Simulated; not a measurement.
Question: Charge is removed step by step from the 1s down level of Lr, starting from 1s(up 1, down 1) 2s2 2p6 3s2 3p6 3d10 4s2 4p6 4d10 4f14 5s2 5p6 5d10 5f14 6s2 6p6 7s2 7p1. Method: scalar-relativistic Kohn-Sham, BLYP, spin-polarised, spherical densities, finite nucleus; open shells are filled with parallel spins first (spin-orbit coupling, left out, can overturn this in heavy ions); Fermi nuclear charge, rms radius 5.95 fm (estimated from 0.836 A^(1/3) + 0.57 fm); computed with a radial shooting solver on a logarithmic mesh with Libxc functionals. At the starting occupation the eigenvalue is -153762 eV. Estimate the energy to remove one whole electron from this level, the eigenvalue at the end, and how far E(n) bends from a straight line.

Answer: Delta-SCF 154331 eV; final eigenvalue -155248 eV; the deviation from the straight line is -196.941 eV at 0.5 electron removed, the largest on the grid computed. Slater's transition state (half an electron removed) gives 154589 eV. Integrating minus the eigenvalue over the occupation (Janak's theorem) gives 154565 eV. In this scalar-relativistic scheme the density is built from large components alone, so the theorem holds only approximately. The mean slope of the eigenvalue, de/dn, is 1490 eV per electron.

Cost: 5 timed runs behind this took 0.46 to 0.5 s of wall time each (median 0.48 s), on one thread (processor not recorded).
